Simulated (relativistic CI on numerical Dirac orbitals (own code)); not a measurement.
# Line list: Electric-dipole lines, Lr²⁰⁺

Computed by Dirac-Coulomb-Breit CI, orbitals from a KLI potential per configuration, QED by a radiative potential, unscaled Slater integrals (own radial code, finite nucleus).

Configuration list (outside the closed core [Xe] 4f14 5d10): 5f³6s², 5f⁵, 5f⁴6s, 5f²6s²6p, 5f³6s6p, 5f²6s6p², 5f²6s²5g, 5f²6s²6d, 5f6s²6p6d, 5f²6s²7s, 5f6s²6p², 6s²6p³, 5f6s6p³, 6s²5g6p², 6s²6p²6d, 6s²6p²7s. Double excitations out of closed p, d and f shells are left out; levels of such configurations are missing from the list, as are those of other unlisted configurations, and high levels can miss mixing partners.

```csv
λ vac (Å),Lower,Upper,A (s⁻¹),gf,Branching (%)
367.64,5f³6s² ⁴I°9/2 [1],5f⁴6s ²F7/2 [200],1.40e+09,2.26e-01,96.1
368.86,5f³6s² ⁴I°9/2 [1],5f⁴6s ²G9/2 [198],7.36e+08,1.50e-01,87.8
370.11,5f³6s² ⁴I°9/2 [1],5f⁴6s ²H9/2 [197],1.00e+08,2.06e-02,72.3
372.14,5f³6s² ⁴I°9/2 [1],5f⁴6s ²F7/2 [194],2.76e+09,4.59e-01,98.7
374.75,5f³6s² ⁴I°9/2 [1],5f⁴6s ⁴F9/2 [190],4.12e+08,8.68e-02,92.0
376.57,5f³6s² ⁴I°9/2 [1],5f⁴6s ⁴F7/2 [186],8.92e+08,1.52e-01,98.8
380.61,5f³6s² ⁴I°9/2 [1],5f⁴6s ²G9/2 [180],1.33e+08,2.89e-02,80.8
389.28,5f³6s² ⁴I°9/2 [1],5f⁴6s ²G7/2 [170],7.74e+07,1.41e-02,85.6
389.53,5f³6s² ⁴I°9/2 [1],5f⁴6s ²H9/2 [169],2.31e+07,5.25e-03,62.4
391.49,5f³6s² ⁴I°9/2 [1],5f⁴6s ⁴F7/2 [163],4.28e+07,7.87e-03,82.4
400.61,5f³6s² ⁴I°9/2 [1],5f⁴6s ⁴F7/2 [156],2.05e+07,3.95e-03,51.8
400.69,5f³6s² ⁴F°3/2 [2],5f⁴6s ⁴P3/2 [199],1.70e+08,1.64e-02,84.4
406.78,5f³6s² ⁴I°9/2 [1],5f⁴6s ⁴H7/2 [149],4.22e+07,8.38e-03,77.7
408.18,5f³6s² ⁴I°11/2 [3],5f⁴6s ²G9/2 [198],8.00e+07,2.00e-02,9.5
410.50,5f³6s² ⁴I°9/2 [1],5f⁴6s ⁴G9/2 [145],3.44e+07,8.69e-03,77.6
413.66,5f³6s² ⁴I°11/2 [3],5f⁴6s ²I13/2 [191],2.39e+07,8.58e-03,57.3
413.73,5f³6s² ⁴F°3/2 [2],5f⁴6s ⁴F3/2 [182],5.57e+07,5.71e-03,65.4
428.52,5f³6s² ⁴I°9/2 [1],5f⁴6s ⁴K11/2 [129],2.22e+07,7.34e-03,49.0
430.40,5f³6s² ⁴I°9/2 [1],5f³6s6p ⁶K9/2 [127],4.13e+08,1.15e-01,96.6
430.96,5f³6s² ²G°9/2 [5],5f⁴6s ²F7/2 [200],2.67e+07,5.96e-03,1.8
434.37,5f³6s² ⁴I°11/2 [3],5f³6s6p ⁶K11/2 [168],7.02e+07,2.38e-02,4.4
437.16,5f³6s² ²G°9/2 [5],5f⁴6s ²F7/2 [194],2.57e+07,5.89e-03,0.9
437.42,5f³6s² ⁴I°11/2 [3],5f⁴6s ⁴G11/2 [161],6.11e+07,2.10e-02,8.3
449.04,5f³6s² ⁴I°13/2 [6],5f⁴6s ²I13/2 [187],1.51e+07,6.38e-03,38.1
454.35,5f³6s² ⁴I°11/2 [3],5f⁴6s ⁴I13/2 [150],1.27e+07,5.50e-03,70.6
467.06,5f³6s² ⁴I°11/2 [3],5f⁴6s ⁴K13/2 [141],2.41e+07,1.10e-02,74.7
469.29,5f³6s² ⁴I°13/2 [6],5f⁴6s ⁴K15/2 [167],3.59e+07,1.90e-02,71.8
479.51,5f³6s² ⁴I°11/2 [3],5f³6s6p ⁶K9/2 [131],1.70e+07,5.87e-03,9.2
482.53,5f³6s² ⁴I°11/2 [3],5f⁴6s ⁴K11/2 [129],1.86e+07,7.81e-03,41.2
498.97,5f³6s² ⁴I°15/2 [10],5f⁴6s ⁴K17/2 [166],2.34e+07,1.57e-02,56.2
```

Terms are leading LS components. Brackets give the number of a level in order of energy, since labels repeat. The list gives strong lines, with weight on those to low levels, without lines whose two gauges differ by over a factor of 2.5, among the lowest 200 of 1906 levels, so that lines to higher ones, which can be the strongest, are missing. Levels whose partners in the same complex of configurations lie outside the list can be far off, and so can their lines. Rates are taken at the computed energies, electric ones in the length gauge.

At this charge transitions that keep the count of f electrons are usually good to a few per cent. Terms inside the open d or f shell come out 10 to 20 % too wide with unscaled integrals. Levels that differ in their count of f electrons can be misplaced by several ten thousand cm⁻¹, since the correlation energy of f electrons is missing or only estimated; rates across such gaps can be off by orders of magnitude.

LS names give the leading component of a level, which can be under half, so a name can repeat, a term be missing and a line seem to break the LS rules.

The run behind this took 1.8 s (wall time) on one thread of AMD EPYC 9R45 (Zen 5). The host was shared, so the time is rough.
